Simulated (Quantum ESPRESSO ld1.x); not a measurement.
Question: The aim is the fermium ion Fm+ in [Rn] 5f12 7s1. This ld1.x (Quantum ESPRESSO 7.5) run was made with `OMP_NUM_THREADS=1 ld1.x < ld1.in > ld1.out`. Can the result be used? Name any fault.

```
 &input
    zed=100.0,
    iswitch=1,
    rel=1,
    lsd=1,
    dft='BLYP',
    config='[Rn] 5f12 7s1',
    prefix='ld1',
    max_out_wfc=37,
    file_charge='ld1.rho',
 /
```

Output (excerpt):

```
     Program LD1 v.7.5 starts

     --------------------------- All-electron run ----------------------------

     scalar relativistic calculation

     atomic number is100.00
     dft =BLYP   lsd =1 sic =0 latt =0  beta=0.20 tr2=1.0E-14
     Exchange-correlation= BLYP
                           (   1   3   1   3   0   0   0)
     mesh =2153 r(mesh) = 100.56757 a.u. xmin = -8.00 dx = 0.00800
     1 Ry =  13.60569312 eV, c = 137.03599908

     n l     nl                  e(Ry)          e(Ha)          e(eV)
     1 0     1S 1( 1.00)    -10511.1800     -5255.5900   -143011.8888
     2 0     2S 1( 1.00)     -2031.3589     -1015.6795    -27638.0459
     2 1     2P 1( 3.00)     -1628.2173      -814.1086    -22153.0249
     3 0     3S 1( 1.00)      -526.3931      -263.1966     -7161.9435
     3 1     3P 1( 3.00)      -416.7616      -208.3808     -5670.3303
     4 0     4S 1( 1.00)      -140.6558       -70.3279     -1913.7193
     4 1     4P 1( 3.00)      -105.0325       -52.5163     -1429.0400
     3 2     3D 1( 5.00)      -334.6633      -167.3316     -4553.3256
     5 0     5S 1( 1.00)       -32.6739       -16.3369      -444.5508
     5 1     5P 1( 3.00)       -21.2683       -10.6342      -289.3704
     4 2     4D 1( 5.00)       -73.7600       -36.8800     -1003.5555
     6 0     6S 1( 1.00)        -4.9513        -2.4756       -67.3653
     5 2     5D 1( 5.00)       -10.5695        -5.2847      -143.8048
     4 3     4F 1( 7.00)       -42.1317       -21.0658      -573.2309
     6 1     6P 1( 3.00)        -2.3545        -1.1773       -32.0346
     5 3     5F 1( 7.00)        -0.9013        -0.4506       -12.2624
     7 0     7S 1( 1.00)        -0.7343        -0.3672        -9.9912
     1 0     1S 2( 1.00)    -10511.1792     -5255.5896   -143011.8791
     2 0     2S 2( 1.00)     -2031.3578     -1015.6789    -27638.0303
     2 1     2P 2( 3.00)     -1628.2161      -814.1081    -22153.0090
     3 0     3S 2( 1.00)      -526.3723      -263.1861     -7161.6593
     3 1     3P 2( 3.00)      -416.7392      -208.3696     -5670.0261
     4 0     4S 2( 1.00)      -140.6419       -70.3210     -1913.5311
     4 1     4P 2( 3.00)      -105.0211       -52.5106     -1428.8854
     3 2     3D 2( 5.00)      -334.6454      -167.3227     -4553.0833
     5 0     5S 2( 1.00)       -32.6144       -16.3072      -443.7419
     5 1     5P 2( 3.00)       -21.1930       -10.5965      -288.3453
     4 2     4D 2( 5.00)       -73.7473       -36.8736     -1003.3828
     6 0     6S 2( 1.00)        -4.8799        -2.4399       -66.3940
     5 2     5D 2( 5.00)       -10.4832        -5.2416      -142.6313
     4 3     4F 2( 7.00)       -42.1116       -21.0558      -572.9580
     6 1     6P 2( 3.00)        -2.3085        -1.1542       -31.4084
     5 3     5F 2( 5.00)        -0.8222        -0.4111       -11.1866
     7 0     7S 2( 0.00)        -0.7147        -0.3574        -9.7245

     final scf error:  8.8E-15 reached in  30 iterations

     Etot =  -69424.032034 Ry,  -34712.016017 Ha, -944562.075210 eV
     Total magnetization:    3.00 Bohr mag.

     Ekin =   85385.881337 Ry,   42692.940669 Ha, 1161734.098509 eV
     Encl = -179233.659723 Ry,  -89616.829862 Ha,-2438598.171505 eV
     Eh   =   25482.391814 Ry,   12741.195907 Ha,  346705.603061 eV
     Exc  =   -1058.645461 Ry,    -529.322731 Ha,  -14403.605275 eV
```

Answer: No (silently wrong). The line at issue: lsd=1 dft='BLYP'. The run ends normally, but in this build (ld1.x 7.5) Etot and Exc of a spin-polarised run lack the gradient corrections of exchange and correlation and come out near their LSDA values (nitrogen, PBE: -54.132 hartree against -54.536 from two other codes). The eigenvalues and orbitals are those of the GGA; the energies must not be used. The sound input gives -34716.608 hartree.

Timing: of two timed runs behind this, the shorter took 1.1 s of wall time and the longer 2.3 s, on one thread (processor not recorded).
